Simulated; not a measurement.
Spin states of WS, started linear. Each multiplicity (1, 7) was relaxed separately, from its own r2SCANh/def2-TZVP with def2 ECPs geometry; that of the singlet:

```xyz
2

W      0.0017     0.0202    -1.0291
S     -0.0017    -0.0202     1.0291
```

Charge 0. Energies are electronic, without zero-point terms. Runs at multiplicity 3, 5 are not shown (unconverged, doubtful or too high), so this orders the listed states alone. The multiplicity alone is fixed; the spatial state is the one that the search reached.

Results with frozen-core CCSD(T)/def2-TZVP with def2 ECPs (restricted for the singlet, unrestricted otherwise):

| state | ΔE (kcal/mol) | <S²> of the reference | point group | bonding | Hessian |
|---|---|---|---|---|---|
| singlet | 0.0 | 0.00 | C∞v | same bonds | minimum |
| septet | 24.9 | 12.03 | C∞v | same bonds | minimum |

- singlet: Bond lengths (Å): W1–S2 2.083.
- septet: Distances (Å): W1–S2 2.399.

Frozen orbitals beyond the core potentials: 5. Spin–orbit coupling is left out, which matters for heavy atoms.
singlet: The log notes that the restricted HF determinant, a minimum among restricted ones, is lowered by spin polarisation, as is common in HF with low-lying triplets, stretched bonds or diradicals.
singlet: A triplet lies lower and the symmetry allows degenerate orbitals, so this restricted singlet may rest on one determinant of a state that needs two.
